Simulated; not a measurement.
Computed with an electronic-structure code on PBE0-D4/def2-TZVP structures; ΔE is electronic, products minus reactants. CCSD(T)/CBS is the MP2 limit (def2-TZVPP, def2-QZVPP) plus CCSD(T) − MP2 in def2-TZVPP, frozen cores. This one scheme is used for every species. def2 core potentials past Kr. For In outer-core shells are correlated without core-valence functions, which leaves a few kJ/mol of doubt a bond. One conformer a species, not always the lowest.

Consider the formal exchange of groups at the In–H bond: `[OH][InH][Cl]` + `CCN` → `C[CH2][In]([OH])[Cl]` + NH₃.

`[OH][InH][Cl]`:

Z-matrix (Å, degrees):
```
In
O 1 1.968
Cl 1 2.333 2 109.8
H 1 1.688 2 126.8 3 -180.0
H 2 0.961 1 111.6 3 0.0
```

`CCN`:

```xyz
10

C     0.910    0.541   -0.172
C    -0.585    0.267   -0.109
N    -0.965   -1.057    0.356
H     1.117    1.554   -0.530
H     1.408   -0.161   -0.849
H     1.369    0.434    0.815
H    -1.028    0.413   -1.099
H    -1.066    1.001    0.545
H    -0.598   -1.222    1.286
H    -0.563   -1.769   -0.243
```

`C[CH2][In]([OH])[Cl]`:

Z-matrix (Å, degrees):
```
C
C 1 1.520
H 1 1.094 2 110.6
H 1 1.092 2 112.0 3 119.9
H 1 1.092 2 112.0 3 -119.9
In 2 2.149 1 113.1 3 -180.0
H 2 1.093 1 111.8 3 -59.8
H 2 1.093 1 111.8 3 59.9
Cl 6 2.335 2 119.2 1 -0.1
O 6 1.979 2 132.6 1 179.8
H 10 0.960 6 113.3 2 0.1
```

NH₃:

Cartesian coordinates in Å:
```
N -0.051 -0.114 0.253
H -0.898 0.231 -0.180
H 0.591 0.667 0.314
H 0.358 -0.784 -0.387
```

```
               species  CCSD(T)/CBS(def2) energy (Eh)
       `[OH][InH][Cl]`                     -726.02900
                 `CCN`                     -135.01652
`C[CH2][In]([OH])[Cl]`                     -804.55778
                   NH₃                      -56.50880
```

Question: Work out ΔE.

Answer: ΔE = (-804.55778) + (-56.50880) − (-726.02900) − (-135.01652) = -0.02106 Eh = -0.57 eV.

Largest T1 diagnostic among the species: 0.015.

In def2-TZVPP, CCSD(T) changes the Hartree–Fock value by −0.25 eV (the triples alone add −0.03 eV) and MP2 changes it by −0.35 eV. From BLYP to BHLYP (50 % exact exchange), in def2-TZVPP and without D4, ΔE moves by +0.09 eV.

Wall-clock times of runs on species here (4 to 11 atoms): PBE0-D4/def2-TZVPP single point (4 runs), 0.46 to 4.9 s each on 2 to 4 threads; MP2/def2-QZVPP single point (3 runs), 8 to 25 s each on 2 to 4 threads; CCSD(T)/def2-QZVPP single point, 10 s on 2 threads; PBE0-D4/def2-TZVP relaxation (4 runs), 2.4 s to 2.6 min each on 2 to 4 threads; CCSD(T)/def2-TZVPP single point (4 runs), 1.6 s to 4.9 min each on 2 to 4 threads; PBE0-D4/def2-TZVP vibrational analysis (4 runs), 7.5 s to 3.3 min each on 2 to 4 threads. They ran on AMD EPYC 7B13 or AMD EPYC 7R13 (where recorded). Some hosts were shared, so the times are rough. The program was a development build.
